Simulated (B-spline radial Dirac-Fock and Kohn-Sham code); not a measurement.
The computed values come from an atomic code on a B-spline grid: ΔSCF Dirac-Fock with Breit, self-energy and vacuum polarisation, finite nucleus, configuration average. No correlation.

Q: Identify the element and charge state from the binding energies below (tabulated ground configuration; the least bound level is included).

```csv
level,binding energy (eV)
M1,5974.1
M2,5591.0
N2,1425.4
N4,886.3
N7,459.2
O2,319.4
"O6,7",32.50
```

A: Pu³⁺: Z = 94 with 91 electrons, [Rn] 5f5.
